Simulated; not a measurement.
Species: the nobelium ion No+. Configuration: [Rn] 5f14 7s1. All-electron calculation, scalar-relativistic Kohn-Sham, SOGGA, spin-polarised, spherical densities, finite nucleus; open shells are filled with parallel spins first (spin-orbit coupling, left out, can overturn this in heavy ions); Fermi nuclear charge, rms radius 5.9 fm (estimated from 0.836 A^(1/3) + 0.57 fm). Program: a radial shooting solver on a logarithmic mesh with Libxc functionals.

Normalised radial functions P(r) = r R(r), r in bohr:

| r | 6s down |
|---|---|
| 0.0009263 | 0.0922 |
| 0.001276 | 0.1090 |
| 0.001757 | 0.1262 |
| 0.002419 | 0.1416 |
| 0.003305 | 0.1518 |
| 0.004552 | 0.1519 |
| 0.006268 | 0.1343 |
| 0.008563 | 0.0924 |
| 0.01179 | 0.0188 |
| 0.01624 | -0.0809 |
| 0.02236 | -0.1802 |
| 0.03055 | -0.2237 |
| 0.04208 | -0.1477 |
| 0.05794 | 0.0648 |
| 0.07916 | 0.2793 |
| 0.109 | 0.2521 |
| 0.1501 | -0.1215 |
| 0.2067 | -0.4285 |
| 0.2824 | -0.1253 |
| 0.389 | 0.5107 |
| 0.5357 | 0.4429 |
| 0.7318 | -0.4260 |
| 1.008 | -1.0751 |
| 1.388 | -0.9199 |
| 1.911 | -0.4288 |
| 2.611 | -0.1158 |
| 3.596 | -0.0155 |
| 4.952 | -0.0008 |
| 6.765 | 0.0000 |
| 9.316 | 0.0000 |

6s down: eigenvalue -70.654 eV, 5 radial nodes at r = 0.0126, 0.0533, 0.138, 0.300, 0.637 bohr, <r> = 1.21 bohr, 90 % of the charge inside 1.72 bohr.

The calculation behind this took 0.36 s of wall time on one thread (processor not recorded).
